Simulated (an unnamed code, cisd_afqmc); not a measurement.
System: GeF$_{2}$, charge 0, singlet. GeF2 (SMILES [F][Ge][F]).
B3LYP-D3(BJ)/def2-TZVP minimum from the unnamed code:
```xyz
3

Ge     0.0109    -0.0062     0.4176
F      0.6316     1.1604    -0.7423
F     -0.6702    -1.1385    -0.7424
```

Atomisation energy term by term, kcal/mol (programs: unnamed code, cisd_afqmc). UHF or UKS for unpaired electrons; spin-orbit terms are left out. Cores are frozen in correlated methods (noble-gas shells, and filled d and f shells in the p block). No relativity. AFQMC/CISD: phaseless, guided by CISD from CCSD amplitudes; bars are statistical, one sigma. Outlying blocks are dropped, and bars are widened where a walk drifts. Over all cases where full CI ran beside it in this data, AFQMC minus full CI had a median of +0.1 mEh and passed +0.4 mEh in a tenth of the cases. CBS(X,Y): correlation extrapolated as X^-3, Hartree-Fock from the larger set (Q,5: extrapolated as (X+1)exp(-9√X)). A bracket is a step between two methods taken in the basis named.

```tsv
term	basis	kcal/mol
Hartree-Fock	CBS(cc-pVQZ,cc-pV5Z)	170.72
CCSD correlation	CBS(cc-pVQZ,cc-pV5Z)	82.77
(T)	CBS(cc-pVQZ,cc-pV5Z)	8.01
CCSDT(Q) - CCSD(T)	cc-pVTZ	0.12
CCSDTQ - CCSDT(Q)	cc-pVDZ	-0.12
minus zero-point energy	B3LYP-D3(BJ)/def2-TZVP, harmonic	-2.25
sum: D0		259.3
```

The step beyond CCSD(T) by other levels: CCSDTQ in cc-pVDZ 0.67; AFQMC/CISD in cc-pVDZ 0.75 ± 0.27; CCSDT(Q) in cc-pVDZ 0.79 kcal/mol.
